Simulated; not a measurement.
Species: Cd5+. Configuration: [Kr] 4d6.75 4f0.25 (fractional occupations, a model configuration).

Method: Dirac Kohn-Sham, PBEsol, spin-unpolarised, spherical densities, point nucleus; open shells fill j = l - 1/2 first; computed with a radial shooting solver on a logarithmic mesh with Libxc functionals.

Energy parts (hartree):
total: -5586.03357
kinetic: 5857.96968
electron-nucleus: -13436.36763
Hartree: 2141.82061
exchange-correlation: -149.45624

Orbitals (lengths in bohr, moments of r in powers of bohr):
orbital  occ.  eigenvalue (hartree)   <1/r>
1s1/2       2             -976.5439   50.63
2s1/2       2             -147.4056   11.69
2p1/2       2             -137.4445   11.67
2p3/2       4             -130.3777   10.93
3s1/2       2             -29.77345   4.104
3p1/2       2             -25.78318   4.012
3p3/2       4             -24.51938   3.832
3d3/2       4             -17.45635   3.674
3d5/2       6             -17.19919   3.627
4s1/2       2              -6.61185   1.609
4p1/2       2              -5.30600   1.500
4p3/2       4              -5.07808   1.445
4d3/2       4              -3.01483   1.198
4d5/2    2.75              -2.98168   1.185
4f5/2    0.25              -1.11675  0.6071
4f7/2       0              -1.11576  0.6056

The highest occupied level is 4f5/2 at -30.388 eV. The density falls to 0.001 e/bohr^3 at r = 2.88 bohr. Summed over all electrons, <r^2> = 21.18 bohr^2, which gives a Langevin (diamagnetic) susceptibility term of -16.8 x 10^-6 cm^3/mol.

Run time: the run behind this took 0.12 s (wall time) on one thread (processor not recorded).
